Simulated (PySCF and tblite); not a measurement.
C7H10O, numbered as in [OH:1][C:2]1=[CH:3][C@H:4]2[CH2:5][CH2:6][C@@H:7]1[CH2:8]2. Free energies: B3LYP-D3(BJ)/def2-SVP (IEF-PCM, dichloromethane) on GFN2-xTB structures plus GFN2-xTB thermal terms, symmetry and mirror images included. Conformers within 2.5 kcal/mol (GFN2-xTB free energy) were kept, 3 at most. GIAO shieldings: wB97X-D/pcSseg-1 (IEF-PCM, dichloromethane). Shifts are against TMS (¹H), TMS (¹³C) at the same level. Run with PySCF (density fitting) and tblite.

Torsions listed: H1–O1–C2–C7. The 5-ring runs over atoms 2–3–4–8–7. The 5-ring runs over atoms 4–5–6–7–8.

Two conformers hold nearly all the population. I: 5-ring envelope (ring torsions 34, -51, 50, -34, 0°); 5-ring envelope (ring torsions 1, 36, -58, 58, -37°); 176°; δ(C7) = 47.29 ppm. II: 5-ring envelope (ring torsions 34, -51, 50, -34, 0°); 5-ring envelope (ring torsions 0, 36, -58, 58, -37°); -8°; δ(C7) = 50.28 ppm. The average over the ensemble at 298.15 K is 48.16 ppm.

What populations and free-energy difference follow from a two-state model?

p(I) = (48.16 − 50.28)/(47.29 − 50.28) = 0.71, so K = p(II)/p(I) = 0.41 and G(II) − G(I) = −RT ln K = 0.53 kcal/mol. The weights computed directly are 71.0 % and 29.0 %.

Run time: the calculation behind this (18 atoms in its input) took 1.7 min (wall time) on one thread of Arm Neoverse V1. The host was shared, so the time is rough.
